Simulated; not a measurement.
The gradient vanishes at this geometry of Cl2H4OSi2 (drawn as O[Si]([SiH3])(Cl)Cl) (point group Cs).

```xyz
9

O     -0.3119    -0.8957    -1.6843
Si     0.4086    -0.6810    -0.2396
Si    -0.5166     1.2179     0.7736
Cl     2.4393    -0.4806    -0.4967
Cl     0.1476    -2.3560     0.9250
H     -0.0419    -1.6393    -2.2288
H      0.5593     2.2105     1.0199
H     -1.1424     0.8259     2.0614
H     -1.5419     1.7981    -0.1303
```
Charge 0, spin multiplicity 1.

Q: A frequency calculation with PBE0/def2-TZVP, restricted follows. What does it show?

A: First-order saddle, 97i cm⁻¹. Modes (cm⁻¹): 97i, 110, 132, 190, 193, 244 (the lowest ones). The lowest imaginary mode moves mainly H9, H8, H7. Stepping along it and relaxing lowers the energy by 1.01 kcal/mol: the bonds are kept (that point against this one: another conformation, H–Si–Si–O torsions 60/180° against 0/120°), and the point group is then Cs (minimum).
